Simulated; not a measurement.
Reactions of C2H7ClGe, SMILES `C[CH2][GeH2][Cl]`.

Gas-phase electronic energies from the program, PBE0-D4/def2-TZVP geometries. CCSD(T)/CBS adds triple-zeta CCSD(T) − MP2 to the extrapolated MP2 energy (def2 sets, frozen cores). This one scheme is used for every species, atoms too. Open shells (•) are unrestricted, without spin–orbit coupling. Spin–orbit coupling would lower the free atoms: a little for C, Cl; clearly for Ge. For Br, Ge outer-core shells are correlated without core-valence functions, so the limit isn't a true one: a few kJ/mol of doubt a bond, and 10 to 20 or more in all where bonds break to atoms. Scalar relativity is left out up to krypton. One conformer a species, not always the lowest.

(1) Order these by ΔE at CCSD(T)/CBS, lowest first. (An estimate is asked.)
A. `C[CH2][GeH2][Cl]` → `[Cl][GeH3]` + ethylene
B. `C[CH2][GeH2][Cl]` → `CCCl` + `[GeH2]`
C. `C[CH2][GeH2][Cl]` + `F[Si](F)(S)Cl` → `F[Si](F)(Cl)[S][GeH2][Cl]` + ethane
D. `C[CH2][GeH2][Cl]` → HCl + `C[CH2][GeH]`
E. `C[CH2][GeH2][Cl]` + `N[SiH](F)Cl` → `F[SiH](Cl)[NH][GeH2][Cl]` + ethane
F. `C[CH2][GeH2][Cl]` → 2 C• + Cl• + Ge• + 7 H•
G. `C[CH2][GeH2][Cl]` + `FBBr` → `CCB(F)Br` + `[Cl][GeH3]`
H. `C[CH2][GeH2][Cl]` + H₂S → `S[CH2][GeH2][Cl]` + CH₄

Largest T1 diagnostic: 0.012, for `[GeH2]`.

## Answers

(1) C (-14.3 kcal/mol), E (-7.1 kcal/mol), G (-3.1 kcal/mol), H (+0.7 kcal/mol), A (+33.9 kcal/mol), D (+58.8 kcal/mol), B (+69.2 kcal/mol), F (+905.2 kcal/mol).

Wall-clock times of runs on species here (2 to 11 atoms): PBE0-D4/def2-TZVP relaxation (17 runs), 0.6 to 86 s each on 2 to 4 threads, plus one NVIDIA H100 GPU for 2 of the runs; PBE0-D4/def2-TZVP vibrational analysis (15 runs), 1.5 s to 2.3 min each on 2 to 4 threads. They ran on various AMD EPYC, Arm Neoverse and Intel Xeon processors (where recorded). Some hosts and some GPUs were shared with other jobs. The program was a development build.
